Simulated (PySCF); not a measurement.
The numbers are results of ωB97X-D3(BJ)/def2-TZVP // B3LYP-D3(BJ)/def2-TZVP (PySCF 2.14.0), not measurements. Isolated molecules, 0 K electronic values unless said otherwise. One relaxed conformer stands for a flexible species; it need not be the lowest. Delta-SCF ions had no search for a lower state. Excitations are Tamm–Dancoff values on a coarser integration grid. The basis has no diffuse functions, so Rydberg states are missing or too high.

Reference species (SMILES): `O=[SiH]O[SiH2][SiH3]` (O–Si–O–Si torsion 0°, Si–O–Si–Si torsion 0°) (neutral, multiplicity 1).

```json
{
  "vertical ionisation energy (Delta-SCF)": "10.51 eV",
  "HOMO–LUMO gap": "11.62 eV",
  "brightest of the four lowest singlets (TDA)": "6.66 eV"
}
```

Changed species: `O1[SiH2]O[SiH2][SiH2]1`.

Give the shifts of the vertical ionisation energy (Delta-SCF), HOMO–LUMO gap and brightest of the four lowest singlets (TDA).

the vertical ionisation energy (Delta-SCF) drops by 0.37 eV, to 10.14 eV; the HOMO–LUMO gap falls by 0.09 eV, to 11.53 eV; the brightest of the four lowest singlets (TDA) rises by 0.66 eV, to 7.32 eV.
